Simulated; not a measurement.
Geometry (Å), basis def2-TZVPPD:
```xyz
2

Ti     0.00000     0.00000    -0.37575
N      0.00000     0.00000     1.18092
```

Output of a run of the program:

```
WARN dft: RAYON_NUM_THREADS=1 ignored (pool sized by the plan → 1); use --threads N
Functional definition: HF
integrals: 0.03 GiB planned
341 factors; integrals over basis functions are off by at most 4.3e-1 eV
317 factors; integrals over basis functions are off by at most 1.4e2 eV
mean field: 0.17 GiB planned
mean field evaluation 1: about -24559.4134 eV, gradient 4.9e1 eV
mean field evaluation 2: about -24543.1058 eV, gradient 1.2e2 eV
mean field evaluation 4: about -24565.6510 eV, gradient 1.9e0 eV
mean field evaluation 8: about -24565.7073 eV, gradient 1.8e-1 eV
mean field -24565.70838051 eV, -902.7731317486 hartree, gradient 1.6e-6 eV, S^2 0.000000; 0 other end points of the search recorded, 0 dependent functions left out; unrestricted orbitals would lower it
10 core orbitals not correlated
reference -24565.70838051 eV, -902.7731317486 hartree; 5, 5 occupied and 89, 89 virtual orbitals, 317 factors
second order -11.05416455 eV of doubles, -0.00000000 eV of singles
Total energy: -24576.76254507 eV, -903.1793648032 hartree
```

Question: Write an input that produces this run.

Answer: This is not unique; one that fits is 
```yaml
crystal:
  periodic: [false, false, false]
  atoms:
    - {symbol: Ti, position_ang: [-0.00000000, -0.00000000, -0.37574729]}
    - {symbol: N, position_ang: [0.00000000, 0.00000000, 1.18092005]}
basis:
  gaussian:
    orbitals: def2-TZVPPD.json
    fitting: {mean_field: def2-universal-jkfit, correlation: def2-TZVPPD-RIFIT.json}
total_charge: -1
magnetization: {spin_polarized: false}
correlation: {method: mp2, electrons: outside_noble_gas}
``` A basis named .json is the Basis Set Exchange file of that set.

Keys are those of the program.
